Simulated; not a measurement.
Reactions of AlFH5NSi, SMILES `[NH2][Al]([F])[SiH3]`.

Isolated molecules relaxed with PBE0-D4/def2-TZVP; ΔE leaves out vibrations. CCSD(T)/CBS adds triple-zeta CCSD(T) − MP2 to the extrapolated MP2 energy (def2 sets, frozen cores). This one scheme is used for every species. DFT in def2-TZVPP. B3LYP here is the variant with VWN-RPA as its local correlation; programs differ in this. Each species was taken in one conformer, which may not be the lowest.

```
                                                                                                    reaction  ωB97X-V (kcal/mol)  CCSD/CBS(def2) (kcal/mol)  B3LYP-D4 (kcal/mol)  MP2/CBS(def2) (kcal/mol)  CCSD(T)/CBS(def2) (kcal/mol)
                                                `[NH2][Al]([F])[SiH3]` + H₂O → `[NH2][Al]([OH])[SiH3]` + H–F                13.1                       13.1                 13.0                      12.5                          12.8
                                                      `[NH2][Al]([F])[SiH3]` + H₂ → `[NH2][AlH][SiH3]` + H–F                40.6                       40.4                 41.4                      42.3                          40.7
                             `[NH2][Al]([F])[SiH3]` + `C[SiH2]C(C)=S` → `C[SiH2][Al]([F])[SiH3]` + `CC(N)=S`                16.5                       20.8                 17.4                      23.0                          20.8
                                          `[NH2][Al]([F])[SiH3]` + `CBO` → `[NH2][Al]([OH])[F]` + `CB[SiH3]`                12.0                       10.3                 11.9                       9.7                          10.8
`[NH2][Al]([F])[SiH3]` + `[NH2][AlH][N]([SiH3])[SiH3]` → `N[SiH2][Al]([NH2])[F]` + `[AlH2][N]([SiH3])[SiH3]`                15.1                       15.6                 15.5                      15.5                          15.7
           `[NH2][Al]([F])[SiH3]` + `[CH3][Al]([NH2])[OH]` → `[OH][Al]([F])[SiH3]` + `[CH3][Al]([NH2])[NH2]`                 1.1                        1.1                  1.1                       1.0                           1.1
                                    `[NH2][Al]([F])[SiH3]` + `C=CC(C)C` → `C=[CH][Al]([F])[SiH3]` + `CC(C)N`                29.2                       30.2                 29.6                      31.7                          30.1
                                   `[NH2][Al]([F])[SiH3]` + `CB(N)P` → `[NH2][Al]([F])[PH2]` + `CB(N)[SiH3]`                -2.0                       -2.5                 -2.4                      -2.9                          -2.6
                                           `[NH2][Al]([F])[SiH3]` + `CCOC` → `C[CH2][Al]([F])[SiH3]` + `CON`                61.0                       64.1                 61.4                      65.9                          63.3
                                                   `[NH2][Al]([F])[SiH3]` + H–F → `[NH2][Al]([F])[F]` + SiH₄               -41.1                      -41.9                -41.7                     -42.9                         -41.0
```

Largest T1 diagnostic: 0.016, for `CC(N)=S`.

Wall times of runs on species here (2 to 15 atoms): PBE0-D4/def2-TZVPP single point (29 runs), 0.05 to 6 s each on 2 to 4 threads; B3LYP-D4/def2-TZVPP single point (29 runs), 0.1 to 9 s each on 2 to 4 threads; wB97X-V/def2-TZVPP single point (29 runs), 0.15 to 14 s each on 2 to 4 threads; PBE0-D4/def2-TZVP relaxation (29 runs), 0.15 s to 3.1 min each on 2 to 4 threads; CCSD(T)/def2-TZVPP single point (29 runs), 0.1 s to 19 min each on 2 to 4 threads, plus one NVIDIA H100 GPU for one of the runs; PBE0-D4/def2-TZVP vibrational analysis (23 runs), 0.15 s to 5.2 min each on 2 to 4 threads. They ran on various AMD EPYC, Arm Neoverse and Intel Xeon processors (where recorded). Some hosts and some GPUs were shared, so the times are rough. The program was a development build.
